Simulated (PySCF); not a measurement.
C₅H₈FN.
SMILES with atom numbers: `[F:1][C@@H:2]1[CH:3]=[N:4][CH2:5][CH2:6][CH2:7]1` (hydrogens: H8 on C2; H9 on C3; H10, H11 on C5; H12, H13 on C6; H14, H15 on C7)

Level of theory: PySCF 2.14.0, density-fitted response routines, TDDFT B3LYP/def2-SVPD, vertical, gas phase, core orbitals frozen in the response. The structure is a single GFN2-xTB conformer in the gas phase; no vibrational or solvent corrections.

Q: List the vertical singlet excitations with oscillator strengths and describe the spectrum.

A: 

| state | E (eV) | E (kJ/mol) | λ (nm) | f | main configurations (H = HOMO, L = LUMO) |
| --- | --- | --- | --- | --- | --- |
| S1 | 4.64 | 448 | 267.2 | 0.0022 | H→L (99%) |
| S2 | 6.30 | 608 | 196.7 | 0.0064 | H→L+1 (97%) |
| S3 | 6.89 | 664 | 180.1 | 0.0069 | H→L+2 (99%) |
| S4 | 7.07 | 682 | 175.5 | 0.122 | H-1→L (75%), H→L+3 (12%) |
| S5 | 7.23 | 698 | 171.4 | 0.0071 | H→L+3 (82%), H-1→L (8%) |
| S6 | 7.34 | 708 | 168.9 | 0.0031 | H→L+4 (94%) |
| S7 | 7.69 | 742 | 161.2 | 0.0057 | H-2→L (44%), H→L+5 (37%), H-1→L+1 (13%) |
| S8 | 7.72 | 745 | 160.6 | 0.029 | H→L+5 (59%), H-2→L (21%), H-1→L+1 (16%) |

Triplets, Tamm–Dancoff:

```json
{"state": "T1", "E (eV)": "3.91", "λ (nm)": "316.9", "main configurations (H = HOMO, L = LUMO)": "H→L (96%)"}
{"state": "T2", "E (eV)": "4.92", "λ (nm)": "251.8", "main configurations (H = HOMO, L = LUMO)": "H-1→L (88%)"}
{"state": "T3", "E (eV)": "6.22", "λ (nm)": "199.4", "main configurations (H = HOMO, L = LUMO)": "H→L+1 (96%)"}
```

The lowest singlet comes at 267 nm (448 kJ/mol) in the ultraviolet; it is very weak; its leading configuration is HOMO→LUMO (99%). The most intense listed level is S4 at 7.07 eV (175 nm, f = 0.122), 2.43 eV above S1. Löwdin shares by element: HOMO nitrogen 52%, carbon 28% or more (atoms not listed hold the other 20%); LUMO carbon 41% or more, nitrogen 33%, hydrogen 5% or more (atoms not listed hold the other 22%). Weighted by f, the mean energy of these states is 7.14 eV. The oscillator strengths of these states sum to 0.182; summed over the whole spectrum of an exact calculation they would give the number of electrons, 54 (Thomas–Reiche–Kuhn). Of the 8 states listed, 2 reach f = 0.01 and none stays under 0.0005. Only the lowest 8 singlets were computed, as vertical energies without vibronic structure.

Cost: the TDDFT B3LYP/def2-SVPD run behind this (15 atoms in its input) took 58 s of wall time on one thread of Arm Neoverse N1, with a peak memory of 0.84 GiB. The host was shared with other jobs, which can slow a run.
